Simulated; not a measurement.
`C=CSBO` and `BSC=C` differ in one atom or group.

PBE0-D4/def2-TZVP geometries, multiplicity 1. Each molecule was computed in one conformer, which needn't be the lowest.

```
                                        property  `C=CSBO`
               HOMO energy (PBE/def2-TZVPP) / eV     -5.72
             LUMO energy (B3LYP/def2-TZVPP) / eV     -0.89
  size of the dipole moment (PBE/def2-TZVPP) / D      1.64
size of the dipole moment (B3LYP/def2-TZVPP) / D      1.66
               LUMO energy (PBE/def2-TZVPP) / eV     -1.63
           HOMO energy (ωB97M-V/def2-TZVPP) / eV     -8.84
```

Q: What does the change do to each property? (Estimate.)

A: The calculation gave: 
| property | `BSC=C` | shift |
| --- | --- | --- |
| HOMO energy (PBE/def2-TZVPP) / eV | -6.28 | -0.56 |
| LUMO energy (B3LYP/def2-TZVPP) / eV | -1.56 | -0.67 |
| size of the dipole moment (PBE/def2-TZVPP) / D | 1.37 | -0.27 |
| size of the dipole moment (B3LYP/def2-TZVPP) / D | 1.28 | -0.38 |
| LUMO energy (PBE/def2-TZVPP) / eV | -2.31 | -0.68 |
| HOMO energy (ωB97M-V/def2-TZVPP) / eV | -9.34 | -0.50 |

With PBE0 the HOMO falls by 0.51 eV and the LUMO falls by 0.68 eV, so the gap narrows by about 0.17 eV. PBE moves the HOMO by -0.56 eV and ωB97M-V by -0.50 eV. Dipoles are sizes alone; their direction can turn.

B3LYP here is the variant with VWN-RPA as its local correlation; programs differ in this.

Positive LUMOs are unbound, so they and the gaps depend on the basis.

Wall-clock times of runs on species here (9 to 10 atoms): PBE0-D4/def2-TZVPP single point (2 runs), 2.6 s each on 2 to 4 threads; B97M-V/def2-TZVPP single point, 7 s on 2 threads; PBE0-D4/def2-TZVP relaxation (2 runs), 20 to 24 s each on 2 to 4 threads; PBE0-D4/def2-TZVP vibrational analysis, 1.8 min on 2 threads. They ran on AMD EPYC 7B13 or Arm Neoverse V1. The hosts were shared, so the times are rough. The program was a development build.
